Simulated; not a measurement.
No3+, configuration [Xe] 4f14 5d10 5f13 6s1.75 6p6 7p0.25 (fractional occupations, a model configuration).

Method: scalar-relativistic Kohn-Sham, PW91, spin-polarised, spherical densities, finite nucleus; open shells are filled with parallel spins first (spin-orbit coupling, left out, can overturn this in heavy ions); Fermi nuclear charge, rms radius 5.9 fm (estimated from 0.836 A^(1/3) + 0.57 fm); computed with a radial shooting solver on a logarithmic mesh with Libxc functionals.

Energy parts (hartree):
| part | energy |
|---|---|
| total | -36541.8114 |
| kinetic | 45156.4732 |
| electron-nucleus | -94411.5543 |
| Hartree | 13286.3146 |
| exchange-correlation | -573.0449 |

Orbitals (lengths in bohr, moments of r in powers of bohr; r(90%) holds 90 % of the orbital's charge):
orbital	occ.	eigenvalue (hartree)	r(90%)	<r^2>
1s up	1	-5511.737	0.0218	0.0001927
1s down	1	-5511.736	0.0218	0.0001927
2s up	1	-1074.879	0.0765	0.002838
2s down	1	-1074.878	0.0765	0.002838
2p up	3	-855.9943	0.0770	0.002706
2p down	3	-855.9935	0.0770	0.002706
3s up	1	-280.8412	0.186	0.01824
3s down	1	-280.8348	0.186	0.01824
3p up	3	-221.4617	0.199	0.02051
3p down	3	-221.4549	0.199	0.02051
3d up	5	-177.9593	0.188	0.01727
3d down	5	-177.9537	0.188	0.01727
4s up	1	-76.45994	0.386	0.08242
4s down	1	-76.45534	0.386	0.08242
4p up	3	-57.15054	0.426	0.09939
4p down	3	-57.14650	0.426	0.09938
4d up	5	-40.57149	0.450	0.1073
4d down	5	-40.56696	0.450	0.1073
4f up	7	-24.02284	0.451	0.1005
4f down	7	-24.01626	0.451	0.1005
5s up	1	-18.61680	0.768	0.3326
5s down	1	-18.59835	0.768	0.3324
5p up	3	-12.38513	0.881	0.4326
5p down	3	-12.36218	0.881	0.4323
5d up	5	-6.65149	1.04	0.5799
5d down	5	-6.62480	1.04	0.5794
5f up	7	-1.43874	1.58	1.203
5f down	6	-1.41089	1.58	1.211
6s up	1	-3.54380	1.69	1.579
6s down	0.75	-3.51664	1.69	1.584
6p up	3	-2.08193	2.15	2.508
6p down	3	-2.06154	2.16	2.522
6d up	0	-0.91846	3.33	5.684
6d down	0	-0.90721	3.33	5.698
6f up	0	-0.36737	6.96	25.88
7s up	0	-0.96268	4.01	8.924
7s down	0	-0.95442	3.96	8.804
7p up	0.25	-0.67489	5.18	14.79

The highest occupied level is 7p up at -18.365 eV. The configuration is held as typed, so some empty levels lie below it. The electron density at the nucleus is 1.637e+07 e/bohr^3 (large components only).

Time and hardware: the run behind this took 0.82 s of wall time on one thread (processor not recorded).
